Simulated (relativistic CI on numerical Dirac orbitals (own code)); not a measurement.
**Energy levels of U VI**

Calculated at this level of theory: Dirac-Coulomb-Breit CI, KLI orbitals optimised for each configuration, model QED (radiative potential, 1s self-energy scaled to tabulated hydrogen-like ionisation energies), valence Slater integrals scaled by 0.85, P86 correlation estimate, and configurations built on the next ion tied to the tabulated ionisation energy (semi-empirical) (own radial code, finite nucleus).

CI space (outside the closed core [Xe] 4f14 5d10): 5f6s²6p⁶, 6s²6p⁶6d, 6s²6p⁶7s, 6s²6p⁶7p, 6s²6p⁶7d, 6s²6p⁶8s, 6s²6p⁶6f, 6s²6p⁶7f, 5f6s²6p⁵6d, 5f³6s²6p⁴, 5f²6s²6p⁵, 6s²6p⁶5g, 5f6s²6p⁴6d², 5f6s²6p⁵6f, 6s²6p⁵6d², 5f6s²6p⁵7s, 5f6s6p⁶6d, 5f²6s²6p⁴6d, 6s²6p⁶8p, 5f6s²6p⁵6g, 5f6s²6p⁵7p, 5f³6p⁶, 6s²6p⁵7p², 5f6s²6p⁴6f². Levels of other configurations are missing.

The lowest level is 5f6s²6p⁶ ²F°5/2, with 97 % of that term; Hund's rules for 5f6s²6p⁶ give ²F° with J = 5/2, in agreement.

| No. | Configuration | Term | J | E (eV) | % | Next component (%) | Lifetime (s) |
| --- | --- | --- | --- | --- | --- | --- | --- |
| 1 | 5f6s²6p⁶ | ²F° | 5/2 | 0.0000 | 97 | 1 5f6s²6p⁴6d² ²F° |  |
| 2 | 5f6s²6p⁶ | ²F° | 7/2 | 0.8900 | 97 | 1 5f6s²6p⁴6d² ²F° | 2.34e-01 |
| 3 | 6s²6p⁶6d | ²D | 3/2 | 9.9689 | 97 | 2 5f6s²6p⁵6d ²D | 3.85e-09 |
| 4 | 6s²6p⁶6d | ²D | 5/2 | 11.0387 | 97 | 2 5f6s²6p⁵6d ²D | 3.32e-09 |
| 5 | 5f²(3H)6p⁵‡ | ⁴G° | 5/2 | 14.4202 | 88 | 8 ²F° | 1.90e-04 |
| 6 | 5f²(3H)6p⁵‡ | ⁴G° | 7/2 | 14.9080 | 74 | 13 ⁴H° | 6.97e-04 |
| 7 | 5f²(3H)6p⁵‡ | ⁴G° | 9/2 | 15.5216 | 67 | 21 ⁴H° | 4.82e-02 |
| 8 | 5f²(3H)6p⁵‡ | ²I° | 11/2 | 15.5843 | 43 | 41 ⁴I° | 1.09e+01 |
| 9 | 5f²(3F)6p⁵‡ | ⁴D° | 3/2 | 15.6271 | 50 | 28 ⁴F° | 1.55e-04 |
| 10 | 5f²(3F)6p⁵‡ | ⁴F° | 5/2 | 15.7814 | 43 | 29 ⁴D° | 2.76e-04 |
| 11 | 5f²(3F)6p⁵‡ | ⁴D° | 1/2 | 15.8621 | 89 | 8 ²P° | 6.44e-05 |
| 12 | 5f²(3H)6p⁵‡ | ²H° | 9/2 | 15.9446 | 34 | 20 ⁴I° | 1.67e-02 |
| 13 | 5f²(3F)6p⁵‡ | ⁴D° | 7/2 | 15.9809 | 30 | 23 ⁴F° | 3.80e-05 |
| 14 | 5f²(3H)6p⁵‡ | ⁴I° | 13/2 | 15.9944 | 74 | 21 ²I° | 1.04e+00 |
| 15 | 5f²(3F)6p⁵‡ | ⁴G° | 11/2 | 16.1180 | 66 | 17 ⁴H° | 3.39e-01 |
| 16 | 5f²(1G)6p⁵‡ | ²F° | 5/2 | 16.2216 | 40 | 28 ⁴D° | 1.10e-05 |
| 17 | 5f²(3H)6p⁵‡ | ⁴I° | 15/2 | 16.3708 | 95 | 3 ²K° | 1.53e+00 |
| 18 | 5f²(3F)6p⁵‡ | ⁴F° | 7/2 | 16.3915 | 32 | 30 ⁴G° | 4.55e-05 |
| 19 | 5f²(3F)6p⁵‡ | ⁴F° | 9/2 | 16.6880 | 42 | 24 ²H° | 5.31e-03 |
| 20 | 5f²(3F)6p⁵‡ | ²G° | 7/2 | 16.7489 | 48 | 16 ⁴H° | 2.78e-04 |
| 21 | 5f²(3H)6p⁵‡ | ⁴H° | 11/2 | 16.9030 | 36 | 33 ²I° | 6.55e-02 |
| 22 | 5f²(3F)6p⁵‡ | ²D° | 3/2 | 16.9480 | 40 | 32 ⁴D° | 2.43e-05 |
| 23 | 5f²(1G)6p⁵‡ | ²H° | 11/2 | 17.0713 | 78 | 11 ⁴G° | 1.08e-03 |
| 24 | 5f²(3F)6p⁵‡ | ⁴G° | 9/2 | 17.1940 | 44 | 34 ²G° | 1.08e-03 |
| 25 | 5f²(3P)6p⁵‡ | ⁴P° | 5/2 | 17.2025 | 50 | 28 ²F° | 1.46e-05 |
| 26 | 6s²6p⁶7s | ²S | 1/2 | 17.2579 | 99 | 1 5f6s²6p⁵6d ²S | 3.79e-04 |
| 27 | 5f²(3F)6p⁵‡ | ²G° | 7/2 | 17.2816 | 51 | 17 ⁴H° | 5.65e-05 |
| 28 | 5f²(3F)6p⁵‡ | ²G° | 9/2 | 17.4744 | 50 | 21 ⁴F° | 2.69e-03 |
| 29 | 5f²(3P)6p⁵‡ | ⁴P° | 3/2 | 17.5526 | 32 | 31 ²P° | 4.42e-06 |
| 30 | 5f²(3H)6p⁵‡ | ⁴H° | 13/2 | 17.5718 | 64 | 33 ²I° | 8.47e-02 |
| 31 | 5f²(3F)6p⁵‡ | ⁴G° | 11/2 | 17.8013 | 56 | 31 ²H° | 2.17e-02 |
| 32 | 5f²(3F)6p⁵‡ | ²F° | 5/2 | 17.9083 | 42 | 20 ²D° | 1.08e-06 |
| 33 | 5f²(1I)6p⁵‡ | ²K° | 15/2 | 17.9234 | 95 | 3 ⁴I° | 2.05e-01 |
| 34 | 5f²(3F)6p⁵‡ | ²D° | 5/2 | 18.0980 | 35 | 24 ⁴P° | 4.45e-06 |
| 35 | 5f²(1D)6p⁵‡ | ²P° | 1/2 | 18.1851 | 45 | 26 ⁴P° | 2.83e-06 |
| 36 | 5f²(3P)6p⁵‡ | ⁴D° | 7/2 | 18.2402 | 38 | 27 ²G° | 4.96e-06 |
| 37 | 5f²(1I)6p⁵‡ | ²H° | 9/2 | 18.2896 | 82 | 7 ⁴G° | 9.48e-05 |
| 38 | 5f²(3P)6p⁵‡ | ⁴P° | 3/2 | 18.3633 | 26 | 24 ²D° | 2.47e-06 |
| 39 | 5f²(1D)6p⁵‡ | ²F° | 7/2 | 18.4247 | 78 | 9 ⁴G° | 2.65e-06 |
| 40 | 5f²(3F)6p⁵‡ | ²D° | 5/2 | 18.5469 | 40 | 31 ²F° | 1.46e-06 |
| 41 | 5f²(3H)6p⁵‡ | ²G° | 9/2 | 18.8089 | 60 | 17 ²H° | 5.77e-05 |
| 42 | 5f²(1D)6p⁵‡ | ²P° | 1/2 | 18.9957 | 60 | 22 ⁴P° | 1.38e-06 |
| 43 | 5f²(3P)6p⁵‡ | ²D° | 3/2 | 19.0976 | 73 | 19 ⁴D° | 9.84e-07 |
| 44 | 5f²(1I)6p⁵‡ | ²I° | 13/2 | 19.2669 | 60 | 36 ²K° | 6.72e-02 |
| 45 | 5f²(1I)6p⁵‡ | ²H° | 11/2 | 19.4735 | 45 | 45 ²I° | 1.71e-04 |

Energies count from the lowest computed level; ° marks odd parity; lifetimes are radiative, by E1, M1, E2 decay to levels of this space only. Percentages are summed over parent terms; the parents shown are those of the largest component, closed shells are left out there. ‡ marks configurations that were not tied to measured data.

The mean weight of the leading LS term, summed over parents, in these 45 levels is 60 %, and that of the leading jj configuration (from the same eigenvectors) 74 %, so jj coupling describes them better and the LS labels are nominal.

Configurations that consist of the next ion and one excited electron were tied to the tabulated ionisation energy; Rydberg ones are usually within 1,000 to 3,000 cm⁻¹ and the lowest ones within about 6,000 (9,000 in d shells), while levels on excited terms of the next ion carry the error of that term, and the other configurations can be misplaced by 10,000 cm⁻¹ or more. Rates follow the energies as ν³ (E1, M1) or ν⁵ (E2), so rates, branching and lifetimes can be off by large factors. Levels and lines within the n = 5 or 6 shells can be off by up to 10 % or somewhat more, and those that change n by about 2 %, since core polarisation is missing. 6 of the 6 excited levels that our extract of the measured tables holds in this range could be paired (the sources list more); they are missed by 5189 cm⁻¹ on average and 11477 at most, and levels without a partner can miss by more. Levels that differ in their count of f electrons can be misplaced by several ten thousand cm⁻¹, since the correlation energy of f electrons is missing or only estimated; rates across such gaps can be off by orders of magnitude.

LS names give the leading component of a level, which can be under half, so a name can repeat, a term be missing and a line seem to break the LS rules.

Time and hardware: the calculation behind this took 13 s (wall time) on one thread (processor not recorded).
